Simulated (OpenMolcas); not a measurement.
Cu3+: moving the ligands

Cu3+ with 6 ligands (cyanide (C-bound)) in octahedral coordination (Oh) at 1.92 Å. A charge of +0.5 e stands 3.2 Å behind each ligand. Ligand basis ANO-RCC-VDZP.
```
Cu    0.0000    0.0000    0.0000
C     1.9200    0.0000    0.0000
N     3.0800    0.0000    0.0000
C     0.0000    1.9200    0.0000
N     0.0000    3.0800    0.0000
C    -1.9200    0.0000    0.0000
N    -3.0800    0.0000    0.0000
C     0.0000   -1.9200    0.0000
N     0.0000   -3.0800    0.0000
C     0.0000    0.0000    1.9200
N     0.0000    0.0000    3.0800
C     0.0000    0.0000   -1.9200
N     0.0000    0.0000   -3.0800
```

```json
{
  "Program": "OpenMolcas",
  "Method": "CASSCF",
  "Basis": "ANO-RCC-VTZP [6s5p3d2f1g]",
  "Scalar Hamiltonian": "DKH2, point nucleus",
  "Active space": "8 electrons in 5 orbitals (3d)",
  "State averaging": "2S+1 = 3 even, 10 roots; 2S+1 = 1 even, 15 roots",
  "Spin-orbit coupling": "RASSI with atomic mean-field integrals over the reference wave functions"
}
```

Runs around this geometry, states (labels of O, the rotations of Oh). Energies in cm-1 above the lowest state or level, χT in cm3 K/mol; 10Dq and B are least-squares fits to the states below 45000 cm-1, weighted by degeneracy, with a free offset, and given where the rms deviation is under 5 % of |10Dq| (or 100 cm-1) and under 700 cm-1.

```
R (Å)  Ground state  First state of that spin   10Dq  B (rms of fit)  First gap with spin-orbit (degeneracies)  χT at 300 K  First state of another spin
 1.86           3A2                 3T2 26134  26895      1031 (301)                              14056 (3, 2)        1.098                     1E 14101
 1.92           3A2                 3T2 21970  22738      1088 (285)                              14693 (3, 2)        1.123                     1E 14783
 2.04           3A2                 3T2 15729                                                     14781 (3, 2)        1.187                     1E 15811
```

Taking the first state of the same spin as R^-n, n = -ln(15729 / 26134) / ln(2.04 / 1.86) = 5.5 between the shortest and longest distance.

Without dynamic correlation the repulsion within the d shell is too large (B by tens of per cent), so at a given field states of lower spin stand too high. Ligand-to-metal charge-transfer states are missing. With cyanide B can be far above the real value. With no ligand orbital active B as a rule stays too high, so bands that hang on it stand too high and its fall with covalency is understated. No π* orbital is active, which lowers the field, and the bond length is a model value, so 10Dq can be off either way by tens of per cent, and charge-transfer states below the high d-d states are missing. The least metal-like active orbital is 76 % on the metal (Löwdin) and no ligand orbital is active, so the numbers are rough (holds for R = 1.86). The least metal-like active orbital is 77 % on the metal (Löwdin) and no ligand orbital is active, so the numbers are rough (holds for R = 1.92). The least metal-like active orbital is 80 % on the metal (Löwdin) and no ligand orbital is active, so the numbers are rough (holds for R = 2.04). No measured value stands beside these numbers; the geometry is a model, was not optimised and need not be the one that this ion takes.

Cost: 3 timed runs behind this (inputs of 13 atoms) took 63 to 85 s of wall time each, on one thread of Arm Neoverse V1 or Arm Neoverse V2. Launch command: `OMP_NUM_THREADS=1 MOLCAS_MEM=2457 MOLCAS_PROJECT=a pymolcas a.inp > a.log`. The hosts were shared with other jobs.
